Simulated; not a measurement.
Reactions of GaH4ISSi (`S[SiH2][GaH][I]`).

Computed with an electronic-structure code on PBE0-D4/def2-TZVP structures; ΔE is electronic, products minus reactants. CCSD(T)/CBS adds triple-zeta CCSD(T) − MP2 to the extrapolated MP2 energy (def2 sets, frozen cores). This one scheme is used for every species. DFT in def2-TZVPP. B3LYP here is the variant with VWN-RPA as its local correlation; programs differ in this. Elements past krypton have def2 core potentials. For Ga, Ge, I outer-core shells are correlated without core-valence functions, which leaves a few kJ/mol of doubt a bond. Scalar relativity is left out up to krypton. One conformer a species, not always the lowest. Close contacts that the SMILES don't draw, and that count in the energies: S···Ga 2.84 Å in `[CH3][GaH][SiH2]S`.

```json
{"reaction": "`S[SiH2][GaH][I]` + `C[O][AlH2]` → `[GaH2][I]` + `C[O][AlH][SiH2]S`", "CCSD(T)/CBS(def2) (kJ/mol)": "22"}
{"reaction": "`S[SiH2][GaH][I]` + `F[SiH2]F` → `[F][GaH][I]` + `F[SiH2][SiH2]S`", "CCSD(T)/CBS(def2) (kJ/mol)": "103"}
{"reaction": "`S[SiH2][GaH][I]` + `NCC1CO1` → `[I][GaH][CH]1CO1` + `NC[SiH2]S`", "CCSD(T)/CBS(def2) (kJ/mol)": "30"}
{"reaction": "`S[SiH2][GaH][I]` + `CC=N` → `[CH3][GaH][SiH2]S` + `N=CI`", "CCSD(T)/CBS(def2) (kJ/mol)": "?"}
{"reaction": "`S[SiH2][GaH][I]` + `CCCCF` → `F[CH2][GaH][I]` + `CCC[SiH2]S`", "CCSD(T)/CBS(def2) (kJ/mol)": "29"}
{"reaction": "`S[SiH2][GaH][I]` + `N[SiH3]` → `[SiH3]N[SiH2]S` + `[GaH2][I]`", "CCSD(T)/CBS(def2) (kJ/mol)": "-40"}
{"reaction": "`S[SiH2][GaH][I]` + H–F → `[F][GaH][I]` + `[SiH3]S`", "CCSD(T)/CBS(def2) (kJ/mol)": "-55"}
{"reaction": "`S[SiH2][GaH][I]` → `[GaH2][I]` + `[SiH]S`", "CCSD(T)/CBS(def2) (kJ/mol)": "?"}
{"reaction": "`S[SiH2][GaH][I]` + `[OH][GeH2][I]` → `[I][GaH][I]` + `[OH][GeH2][SiH2]S`", "CCSD(T)/CBS(def2) (kJ/mol)": "-33"}
{"reaction": "`S[SiH2][GaH][I]` + `C=N` → `C=N[SiH2]S` + `[GaH2][I]`", "CCSD(T)/CBS(def2) (kJ/mol)": "?"}
```

Fill in the missing values. (An estimate is asked.)

Computed: `S[SiH2][GaH][I]` + `CC=N` → `[CH3][GaH][SiH2]S` + `N=CI`: +179.7 kJ/mol; `S[SiH2][GaH][I]` → `[GaH2][I]` + `[SiH]S`: +192.3 kJ/mol; `S[SiH2][GaH][I]` + `C=N` → `C=N[SiH2]S` + `[GaH2][I]`: -10.3 kJ/mol.

Largest T1 diagnostic: 0.016, for `[SiH]S`.

Wall-clock times of runs on species here (2 to 15 atoms): PBE0-D4/def2-TZVPP single point (26 runs), 0.15 to 5.5 s each on 2 to 4 threads, plus one NVIDIA H100 GPU for one of the runs; PBE0-D4/def2-TZVP relaxation (26 runs), 0.76 s to 2.6 min each on 2 to 4 threads, plus one NVIDIA H100 GPU for one of the runs; PBE0-D4/def2-TZVP vibrational analysis (20 runs), 1.2 s to 3.9 min each on 2 to 4 threads; CCSD(T)/def2-TZVPP single point (26 runs), 0.25 s to 6.7 min each on 2 to 4 threads, plus one NVIDIA H100 GPU for one of the runs. They ran on various AMD EPYC, Arm Neoverse and Intel Xeon processors (where recorded). Some hosts and some GPUs were shared, and the program was a development build.
